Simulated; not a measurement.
Reactions of `CC[SiH](N)F`.

Isolated molecules relaxed with PBE0-D4/def2-TZVP; ΔE leaves out vibrations. CCSD(T)/CBS adds triple-zeta CCSD(T) − MP2 to the extrapolated MP2 energy (def2 sets, frozen cores). This one scheme is used for every species. DFT in def2-TZVPP. def2 core potentials past Kr. For Br, I outer-core shells are correlated without core-valence functions, which leaves a few kJ/mol of doubt a bond. Scalar relativity is left out up to krypton. Each species was taken in one conformer, which may not be the lowest.

| reaction | CCSD(T)/CBS(def2) (kJ/mol) |
| --- | --- |
| `CC[SiH](N)F` + `C[N](C)[Al]([Cl])[Cl]` → `CN(C)[SiH](N)F` + `C[CH2][Al]([Cl])[Cl]` | 22 |
| `CC[SiH](N)F` + H–F → `N[SiH](F)CF` + CH₄ | 64 |
| `CC[SiH](N)F` + H₂S → `CC[SiH](F)S` + NH₃ | 2 |
| `CC[SiH](N)F` + `CC=C(O)O` → `CC[SiH2]F` + `CC(N)=C(O)O` | ? |
| `CC[SiH](N)F` → `CC[Si]F` + NH₃ | 268 |
| `CC[SiH](N)F` + SiH₄ → `CC[SiH](N)[SiH3]` + H–F | ? |
| `CC[SiH](N)F` + HI → `CC[SiH](F)I` + NH₃ | -27 |
| `CC[SiH](N)F` + HBr → `N[SiH](F)Br` + `CC` | -103 |
| `CC[SiH](N)F` + H₂ → `CC[SiH2]N` + H–F | 142 |
| `CC[SiH](N)F` → `CCN` + `F[SiH]` | ? |

Task: Fill in the missing values. (An estimate is asked.)

Result: The calculation gave: `CC[SiH](N)F` + `CC=C(O)O` → `CC[SiH2]F` + `CC(N)=C(O)O`: +134.9 kJ/mol; `CC[SiH](N)F` + SiH₄ → `CC[SiH](N)[SiH3]` + H–F: +165.1 kJ/mol; `CC[SiH](N)F` → `CCN` + `F[SiH]`: +349.5 kJ/mol.

Largest T1 diagnostic: 0.015, for `F[SiH]`.

Wall times of runs on species here (2 to 16 atoms): PBE0-D4/def2-TZVPP single point (25 runs), 0.05 to 8 s each on 2 to 4 threads, plus one NVIDIA H100 GPU for 2 of the runs; PBE0-D4/def2-TZVP vibrational analysis (23 runs), 0.15 s to 3.2 min each on 2 to 4 threads, plus one NVIDIA H100 GPU for 2 of the runs. They ran on various AMD EPYC, Arm Neoverse and Intel Xeon processors (where recorded). Some hosts and some GPUs were shared with other jobs. The program was a development build.
